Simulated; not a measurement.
Results of a calculation; reference values are marked as such.
Excited configurations of neutral thorium: one electron is placed in a higher orbital outside [Rn] 6d1 7s2. The ground configuration is [Rn] 6d2 7s2. Level of theory: Dirac Kohn-Sham, PBE, spin-unpolarised, spherical densities, finite nucleus; open shells are shared between the two j in proportion to 2j + 1; Fermi nuclear charge, rms radius 5.7848 fm (a radial shooting solver on a logarithmic mesh with Libxc functionals). Excitation = E - E(ground); binding = E(ion) - E, where the ion is the core of charge +1; n* = 1/sqrt(2 binding) in atomic units, and the quantum defect is n - n*.

outer orbital	excitation (eV)	binding (eV)	n*	quantum defect
5f	0.339	5.856	1.524	3.476
6f	5.253	0.942	3.801	2.199
7p	2.189	4.006	1.843	5.157
7d	4.658	1.537	2.975	4.025
7f	5.522	0.673	4.497	2.503

The Delta-SCF ionisation energy is 6.195 eV (NIST Atomic Spectra Database: 6.307 eV, measured). Self-interaction in the functional shifts the binding energies and quantum defects, so they are the method's values and not measured ones. Spin polarisation and multiplet splitting are left out, so open shells lie too high by an amount that depends on their filling. Sharing an open shell by 2j + 1 raises it above the true ground level by a part of the spin-orbit splitting, which enters the differences from NIST.

Beside tabulated values, note that spin-unpolarised runs miss the spin-polarisation part of the exchange energy of open shells.

Timing: 7 timed runs behind this took 0.16 to 0.26 s of wall time each (median 0.17 s), on one thread (processor not recorded).
